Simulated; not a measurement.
Reactions of `B[SiH](F)BO`.

Program: an electronic-structure code. Geometries: PBE0-D4/def2-TZVP. ΔE: electronic, gas phase. CCSD(T)/CBS adds triple-zeta CCSD(T) − MP2 to the extrapolated MP2 energy (def2 sets, frozen cores). This one scheme is used for every species, atoms too. For atomizations the MP2-based limit and the directly extrapolated one differ by several kJ/mol either way, and by 10 to 25 for some Ge, Se and Sn compounds, so smaller differences from it don't rank the levels. Functionals use def2-TZVPP. Open shells (•) are unrestricted, without spin–orbit coupling. Spin–orbit coupling would lower the free atoms: a little for B, F, O, Si. Elements past krypton have def2 core potentials. Bonds to In are less sure, by a few kJ/mol each and by 10 to 20 or more in all where they break to atoms, as the def2 sets lack core-valence functions. One conformer a species, not always the lowest. Close contacts that the SMILES don't draw, and that count in the energies: S···B 2.09 Å in `B[SiH](F)[S][InH2]`; N···B 1.92 Å in `B/C=N\BO`.

```csv
reaction,PBE0-D4 (kJ/mol),r2SCAN-D4 (kJ/mol)
`B[SiH](F)BO` + CH₃SH → `CSBO` + `B[SiH2]F`,-97,-100
`B[SiH](F)BO` → 2 B• + F• + 5 H• + O• + Si•,3591,3628
`B[SiH](F)BO` + H₂ → `B[SiH2]F` + `BO`,-36,-34
`B[SiH](F)BO` + CH₃OH → `B[SiH](F)OC` + `BO`,-118,-125
`B[SiH](F)BO` + `[SH][InH2]` → `B[SiH](F)[S][InH2]` + `BO`,-140,-142
`B[SiH](F)BO` + `[NH2][AlH2]` → `OB[NH][AlH2]` + `B[SiH2]F`,-122,-125
`B[SiH](F)BO` + `[AlH3]` → `OB[SiH](F)[AlH2]` + BH₃,-18,-13
`B[SiH](F)BO` + `BC=N` → `B/C=N\BO` + `B[SiH2]F`,-108,-116
`B[SiH](F)BO` + H₂O → `OB[SiH](O)F` + BH₃,-111,-118
```

**Question.** Give the CCSD(T)/CBS values in the same order. (Estimate.)

**Answer.** Computed: -101, 3594, -46, -137, -144, -130, -18, -103, -127 kJ/mol.

Largest T1 diagnostic: 0.016, for `B/C=N\BO`.

Wall times of runs on species here (2 to 11 atoms): PBE0-D4/def2-TZVPP single point (19 runs), 0.05 to 4.8 s each; r2SCAN-D4/def2-TZVPP single point (19 runs), 0.2 to 6.5 s each; PBE0-D4/def2-TZVP relaxation (19 runs), 0.15 s to 1.7 min each; CCSD(T)/def2-TZVPP single point (19 runs), 0.1 s to 3.1 min each; PBE0-D4/def2-TZVP vibrational analysis (19 runs), 0.15 s to 3.6 min each. They ran on 2 to 4 threads of various AMD EPYC, Arm Neoverse and Intel Xeon processors (where recorded). Some hosts were shared, so the times are rough. The program was a development build.
